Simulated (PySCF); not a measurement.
Start geometry of 1,5-dichloropentane (`ClCCCCCCl`) from GFN2-xTB (Å):
```
atom  x, y, z in Å
Cl1    2.8641    1.4460   -0.7840
C2     2.4295    0.4079    0.5885
C3     1.2558   -0.5100    0.2400
C4     0.0121    0.2640    0.0093
C5    -1.1860   -0.6814   -0.3188
C6    -2.4790    0.0856   -0.5705
Cl7   -3.0249    0.9202    0.9048
H8     3.3520   -0.1490    0.8166
H9     2.1837    1.0743    1.4434
H10    1.5227   -1.0929   -0.6303
H11    1.1360   -1.2061    1.0904
H12   -0.2581    0.8436    0.9109
H13    0.0926    0.9701   -0.8237
H14   -0.9667   -1.2530   -1.1971
H15   -1.3360   -1.3842    0.5177
H16   -2.3382    0.8608   -1.3237
H17   -3.2762   -0.5839   -0.8631
```

Question: What comes out of this run: PBE0-D3(BJ)/def2-TZVP geometry optimisation, gas phase in PySCF 2.14.0?

Answer: 
```
atom  x, y, z in Å
Cl1    3.0008    1.1185   -0.9750
C2     2.5115    0.1145    0.4230
C3     1.2200   -0.6259    0.1673
C4     0.0089    0.2775    0.0213
C5    -1.2669   -0.5025   -0.2392
C6    -2.4954    0.3623   -0.3942
Cl7   -2.9132    1.2187    1.1204
H8     3.3367   -0.5724    0.6047
H9     2.4232    0.7938    1.2713
H10    1.3375   -1.2527   -0.7226
H11    1.0677   -1.3082    1.0132
H12   -0.1109    0.8767    0.9296
H13    0.1789    0.9836   -0.7978
H14   -1.1606   -1.0788   -1.1671
H15   -1.4395   -1.2290    0.5616
H16   -2.3499    1.1334   -1.1512
H17   -3.3706   -0.2301   -0.6567
```

The energy falls by 10.4 kJ/mol over 8 energy and gradient evaluations, the largest force component goes from 0.0393 to 7.7e-05 Eh/bohr, and the atoms move by 0.041 Å rms after alignment. The bond that changes most is C4–C5 (both ends chain CH2 carbon), which shortens by 0.043 Å. Bonds longer at the end by more than 0.005 Å: 6 of 16; shorter: 8. Among the angles that change most is C3–C4–H13, from 113.2° to 109.4°. Rotational constants go from 3887, 560.7, 544.5 to 3991, 543.0, 529.5 MHz. The orientation of the end geometry is arbitrary; only internal coordinates are fixed.

The run used 289 basis functions and 51 SCF cycles in all.

Whether it is a minimum is left open (no frequencies). One conformer, not necessarily the lowest.

Cost: the PBE0-D3(BJ)/def2-TZVP geometry optimisation behind this (17 atoms in its input) took 8.9 min of wall time on 2 threads of Intel Xeon at 2.5 GHz, with a peak memory of 1.7 GiB. The host was shared with other jobs.
